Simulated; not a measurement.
Values are calculated unless marked as measured or tabulated.
Neutral livermorium inside a hard spherical wall (all orbitals vanish at R), configuration held at [Rn] 5f14 6d10 7s2 7p4 and not refilled when levels cross. Level of theory: scalar-relativistic Kohn-Sham, PBE, spin-unpolarised, spherical densities, finite nucleus; Fermi nuclear charge, rms radius 6.12 fm (estimated from 0.836 A^(1/3) + 0.57 fm) (a radial shooting solver on a logarithmic mesh with Libxc functionals). Eigenvalues in eV, with the zero of energy where the potential of the charges vanishes at infinity; a dash marks a level that is unbound or too diffuse for the functional's potential to be trusted. A positive occupied level is held by the wall or, in an anion where self-interaction has pushed it up, behind a barrier. The pressure on the wall is -dE/dV.

| R (bohr) | E (hartree) | kinetic (hartree) | e(6p) | e(6d) | e(7s) | e(7p) | e(7d, empty) | e(6f, empty) | pressure (GPa) |
|---|---|---|---|---|---|---|---|---|---|
| free | -51645.1738 | 70715.052 | -94.396 | -26.408 | -21.480 | -5.201 | - | - | 0 |
| 20 | -51645.1738 | 70715.052 | -94.396 | -26.408 | -21.480 | -5.201 | - | - | < 0.0001 |
| 15 | -51645.1738 | 70715.052 | -94.396 | -26.408 | -21.480 | -5.201 | 0.888 | 2.310 | < 0.0001 |
| 10 | -51645.1733 | 70715.058 | -94.356 | -26.369 | -21.443 | -5.169 | 1.739 | 4.441 | 0.0142 |
| 8 | -51645.1682 | 70715.098 | -94.120 | -26.137 | -21.229 | -4.975 | 2.919 | 6.449 | 0.243 |
| 7 | -51645.1554 | 70715.184 | -93.717 | -25.745 | -20.873 | -4.630 | 4.168 | 8.048 | 1.04 |
| 3.5 | -51643.4919 | 70723.132 | -81.448 | -14.390 | -10.097 | 11.492 | 36.444 | 29.316 | 508 |
| 3 | -51641.2703 | 70733.187 | -72.812 | -6.386 | -0.876 | 26.405 | 60.860 | 41.999 | 1820 |
| 2.5 | -51634.9677 | 70760.028 | -56.276 | 10.244 | 21.311 | 61.143 | 111.54 | 67.220 | 7860 |
| 2 | -51614.0624 | 70841.311 | -21.601 | 50.660 | 84.575 | 153.18 | 230.43 | 125.99 | 43900 |
| 1.5 | -51527.0864 | 71146.603 | 78.116 | 179.35 | 306.67 | 440.49 | 565.64 | 297.73 | 365000 |

Cost: 11 timed runs behind this took 0.23 to 0.27 s of wall time each (median 0.25 s), on one thread (processor not recorded).
